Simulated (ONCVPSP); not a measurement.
mendelevium (Md): one change to an ONCV potential, before and after

```json
{"Element": "Md", "Generator": "ONCVPSP 4.0.1", "Type": "optimised norm-conserving Vanderbilt (ONCV)", "Functional": "PBEsol", "Relativity": "scalar-relativistic", "Frozen core": "[Xe] 4f14 5d10", "Valence charge": "23", "Reference configuration": "5f13 6s2 6p6 7s1.5 7p0.5", "Partial waves": "6s+7s: rc 2.15 bohr, ncon 4, nbas 8, qcut 7 1/bohr, 2 projectors; 6p+7p: rc 2.65 bohr, ncon 3, nbas 7, qcut 6 1/bohr, 2 projectors; d scattering state at 0.02 Ha: rc 2.25 bohr, ncon 4, nbas 8, qcut 4.4 1/bohr, 2 projectors, debl 0.8 Ha; 5f: rc 1.15 bohr, ncon 4, nbas 8, qcut 13 1/bohr, 1 projector", "Local potential": "polynomial inside 0.90 bohr (lpopt 5, dvloc0 2 Ha)", "Core correction": "none"}
```

In the d channel the program set the typed energies aside and used 0.050, 0.850 Ha.

Change: all radii scaled by about 0.91 (s 1.96, p 2.42, d 2.06, f 1.06 bohr); local potential polynomial inside 0.82 bohr (lpopt 5, dvloc0 2 Ha).

Cutoffs: the cutoffs (Ha) at which the residual kinetic energy of the hardest occupied pseudo-wave falls to 1 and 0.1 mHa per electron; they do not see the model core or the augmentation charge, which bear on the density cutoff. Errors are all-electron minus pseudo energies relative to the spin-unpolarised reference configuration.

Task: What does the change do?

Result: The potential gets harder (74 Ha and 83 Ha → 78 Ha and 146 Ha); the bound ghosts move from p, s to d, p, s; the lowest positive-energy flag moves from d at 18.2 eV to s at 165.9 eV; the errors of the 4 common tests hardly move. A smaller radius makes the pseudo-wave follow the all-electron one further in, where it bends more sharply, so more plane waves are needed.

| quantity | base | changed |
| --- | --- | --- |
| cutoff, loose | 74 Ha | 78 Ha |
| cutoff, tight | 83 Ha | 146 Ha |
| loose cutoff by channel | s 14 Ha, p 6.9 Ha, f 74 Ha | s 16 Ha, p 6.7 Ha, f 78 Ha |
| bound ghosts | s, p | s, p, d |
| GHOST(+) flags under 300 eV | d at 18.2 eV | s at 165.9 eV |
| error for 5f13 6s2 6p6 7s2 7p0, meV [ΔE -1.71 eV] | +1.4 | +1.4 |
| error for 5f13 6s2 6p6 7s1 7p0, meV [ΔE 5.12 eV] | -3.7 | -3.7 |
| error for 5f13 6s2 6p6 7s0 7p0, meV [ΔE 17.81 eV] | -12 | -13 |
| error for 5f13 6s2 6p5 7s2 7p0, meV [ΔE 28.81 eV] | -90 | -84 |

 A true bound ghost makes a file unfit for plane-wave use even where its test errors are small: the radial tests pick states by their node count and pass the ghost by.

Timing: of two timed runs behind this, the shorter needed 7 s of wall time and the longer 7.2 s, on one thread (processor not recorded).
